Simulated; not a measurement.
All-electron atom: Np in [Rn] 5f(5/2: 4, 7/2: 0) 6d(3/2: 2, 5/2: 0) 7s1 (not the ground configuration). Calculated with a radial shooting solver on a logarithmic mesh with Libxc functionals: Dirac Kohn-Sham, PBE, spin-unpolarised, spherical densities, finite nucleus; Fermi nuclear charge, rms radius 5.7436 fm.

X-ray form factor f0, the Fourier transform of the density (f0(0) = 93):

| sin(theta)/lambda (1/angstrom) | f0 (electrons) |
|---|---|
| 0.05 | 91.289 |
| 0.1 | 87.338 |
| 0.15 | 82.716 |
| 0.2 | 78.051 |
| 0.25 | 73.563 |
| 0.3 | 69.378 |
| 0.4 | 62.076 |
| 0.5 | 56.009 |
| 0.6 | 50.827 |
| 0.8 | 42.386 |
| 1 | 35.946 |
| 1.25 | 29.744 |
| 1.5 | 24.816 |
| 2 | 18.032 |

Timing: the calculation behind this took 0.19 s on one thread (processor not recorded).
